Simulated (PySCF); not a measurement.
Identify the unknown among the candidates.

All candidates are C3H11NSSi2.

| technique | computed result |
| --- | --- |
| Rotational structure | rotational constants A, B, C: 2.707, 0.935, 0.767 GHz [GFN2-xTB] |
| Polarisability | 116.8 au [wB97X-D/def2-SVPD] |
| 13C NMR | chemical shifts (computed TMS as zero) by class: 45.8 (1 C), 11.8 (1 C), 11.1 (1 C) ppm [GIAO PBE0/pcSseg-1] |
| 1H NMR | chemical shifts (computed TMS as zero) by class: 5.62 (1 H), 3.76 (1 H), 3.70 (1 H), 3.61 (1 H), 3.02 (1 H), 1.89 (3 H), 1.22 (1 H), 1.20 (1 H), 1.15 (1 H) ppm [GIAO PBE0/pcSseg-1] |
| UV, first state | lowest singlet excitation: 5.11 eV (243 nm, f = 0.015) [TDDFT wB97X-D/def2-SVPD] |
| Dipole | 1.32 D [wB97X-D/def2-SVPD] |

Electronic properties: PySCF, gas phase, density fitting. Levels stand in brackets. The structure is a single GFN2-xTB conformer in the gas phase; no vibrational or solvent corrections. NMR classes are plain means over equivalent atoms (diastereotopic ones count apart unless rotation or inversion swaps them), as if these changed places fast.

Problem. Which candidate is it?
A. `C=C([SiH2][SiH2]N)SC`
B. `CN1CC[SiH2]S[SiH2]1`
C. `CS[Si@@H]1NCC[SiH2]1`
D. `CS[Si@@H]1CC[SiH2]N1`
E. `[SiH3]N[SiH2]SC1CC1`

Solution. C. It is `CS[Si@@H]1NCC[SiH2]1`. Numbering: `[CH3:1][S:2][Si@@H:3]1[NH:4][CH2:5][CH2:6][SiH2:7]1`. Its formula, C3H11NSSi2, gives 1 degree of unsaturation: 1 ring and 0 π bonds in the structure found. 3 carbons fall into 3 classes; from least to most shielded: ring sp3 carbon bound to nitrogen [C5] (45.8 ppm), ring sp3 carbon bound to silicon [C6] (11.8 ppm), S-methyl carbon [C1] (11.1 ppm). Hydrogen classes from least to most shielded: 1 H on an SiH silicon, Si3 (5.62 ppm), 1 H on an SiH2 silicon, Si7 (3.76 ppm), 1 H on an SiH2 silicon, Si7 (3.70 ppm), 1 H on an sp3 carbon bound to nitrogen, C5 (3.61 ppm), 1 H on an sp3 carbon bound to nitrogen, C5 (3.02 ppm), 3 H on an S-methyl carbon, C1 (1.89 ppm), 1 H on a silicon-bound nitrogen, N4 (1.22 ppm), 1 H on an sp3 carbon bound to silicon, C6 (1.20 ppm), 1 H on an sp3 carbon bound to silicon, C6 (1.15 ppm). The optimised geometry has point group C1 and is an asymmetric top.

The others, at the same levels:
- `CS[Si@@H]1CC[SiH2]N1` fails: its computed 13C shifts are 13.8 (1 C), 10.0 (1 C), 7.4 (1 C) ppm, 1H shifts are 5.53 (1 H), 4.98 (1 H), 4.96 (1 H), 2.12 (3 H), 1.27 (1 H), 1.22 (1 H), 1.04 (1 H), 0.91 (1 H), 0.39 (1 H) ppm and rotational constant A is 3.175 GHz (against 2.707 GHz).
- `CN1CC[SiH2]S[SiH2]1` fails: its computed 13C shifts are 53.8 (1 C), 42.9 (1 C), 15.9 (1 C) ppm, 1H shifts are 5.40 (2 H), 4.92 (2 H), 3.16 (2 H), 2.68 (3 H), 1.18 (2 H) ppm and lowest singlet excitation is 5.87 eV (211 nm, f = 0.014) (against 5.11 eV).
- `C=C([SiH2][SiH2]N)SC` fails: its computed 13C shifts are 149.5 (1 C), 119.7 (1 C), 20.0 (1 C) ppm, 1H shifts are 5.56 (1 H), 5.44 (1 H), 5.12 (2 H), 4.28 (2 H), 2.16 (3 H), -0.18 (2 H) ppm and rotational constant A is 3.567 GHz (against 2.707 GHz).
- `[SiH3]N[SiH2]SC1CC1` fails: it has 2 carbon classes against 3; its computed 13C shifts are 12.1 (1 C), 10.4 (2 C) ppm, 1H shifts are 5.37 (2 H), 4.76 (3 H), 1.72 (1 H), 0.79 (2 H), 0.48 (2 H), -0.51 (1 H) ppm and rotational constant A is 5.711 GHz (against 2.707 GHz).

Each candidate is one conformer, not necessarily the lowest. Dipoles, sizes and rotational constants follow the conformer. The torsions of the flexible species, by atom-mapped SMILES:
- `[CH2:1]=[C:2]([SiH2:3][SiH2:4][NH2:5])[S:6][CH3:7]`: C1–C2–Si3–Si4 68°, C2–Si3–Si4–N5 -145°, C1–C2–S6–C7 -1°, H–N5–Si4–Si3 -173°, H–N5–Si4–Si3 48°
- `[SiH3:1][NH:2][SiH2:3][S:4][CH:5]1[CH2:6][CH2:7]1`: Si1–N2–Si3–S4 -173°, N2–Si3–S4–C5 -174°, Si3–S4–C5–C6 -148°

The conformers of `CS[Si@@H]1NCC[SiH2]1`, `CS[Si@@H]1CC[SiH2]N1` and `CN1CC[SiH2]S[SiH2]1` aren't listed.

Time and hardware: 10 timed runs behind this (inputs of 18 atoms) needed 32 s to 3.1 min of wall time each (median 77 s), on one thread of Arm Neoverse V1 or Intel Xeon at 2.5 GHz (where recorded). Among them: PBE0/pcSseg-1 NMR shielding (5 runs), 32 s to 2 min each; TDDFT wB97X-D/def2-SVPD (2 runs), 85 s to 2.2 min each. The times give a sense of scale, and aren't a controlled comparison. Some hosts were shared with other jobs.
